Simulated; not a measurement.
The cluster C₈S⁺, 9 atoms. Hardware: 4 threads of Arm Neoverse V2 on a shared host.

Correlated methods freeze 13 core orbitals.

(1) How many basis functions does each of these runs have, and roughly what does it cost? HF/def2-TZVP, charge 1 doublet, energy, from earlier orbitals; HSE06-D4/def2-TZVP, charge 1 doublet, energy, from earlier orbitals; PBE0-D4/def2-TZVP, charge 1 doublet, energy, from earlier orbitals; PBE-D4/def2-TZVP, charge 1 doublet, energy and forces, from earlier orbitals; CCSD(T)/def2-SVP, charge 1 doublet, energy, from earlier orbitals; PBE0-D4/def2-SVP, charge 1 doublet, relaxation, 8 steps; PBE-D4/def2-SVP, charge 1 doublet, energy with a search over starts; PBE0-D4/def2-SVP, charge 1 doublet, energy, from earlier orbitals; PBE-D4/def2-SVP, charge 1 doublet, energy, from earlier orbitals; r2SCAN-D4/def2-TZVP, charge 1 doublet, energy, from earlier orbitals; LDA (SPW92)/def2-TZVP, charge 1 doublet, energy, from earlier orbitals; MP2/def2-TZVP, charge 1 doublet, energy, from earlier orbitals.

## Answers

(1) Other jobs shared the machine, so times can vary by a factor of up to 3. A dash marks memory too small to be measured apart from the calling script's.

```csv
run,functions,fitting or Cholesky vectors,wall time,peak host memory (GiB)
"PBE-D4/def2-SVP, charge 1 doublet, energy, from earlier orbitals",130,1469,2.8 s,–
"PBE0-D4/def2-SVP, charge 1 doublet, energy, from earlier orbitals",130,1326,2.8 s,–
"LDA (SPW92)/def2-TZVP, charge 1 doublet, energy, from earlier orbitals",285,1701,3.4 s,–
"PBE-D4/def2-TZVP, charge 1 doublet, energy and forces, from earlier orbitals",285,1701,7.5 s,–
"MP2/def2-TZVP, charge 1 doublet, energy, from earlier orbitals",285,1810,9 s,1.1
"PBE-D4/def2-SVP, charge 1 doublet, energy with a search over starts",130,1469,9.5 s,–
"r2SCAN-D4/def2-TZVP, charge 1 doublet, energy, from earlier orbitals",285,1701,12 s,0.6
"PBE0-D4/def2-TZVP, charge 1 doublet, energy, from earlier orbitals",285,1711,12 s,1.3
"HF/def2-TZVP, charge 1 doublet, energy, from earlier orbitals",285,2186,14 s,1.8
"HSE06-D4/def2-TZVP, charge 1 doublet, energy, from earlier orbitals",285,1711,14 s,1.1
"PBE0-D4/def2-SVP, charge 1 doublet, relaxation, 8 steps",130,1518,20 s,–
"CCSD(T)/def2-SVP, charge 1 doublet, energy, from earlier orbitals",130,1326,75 s,2
```
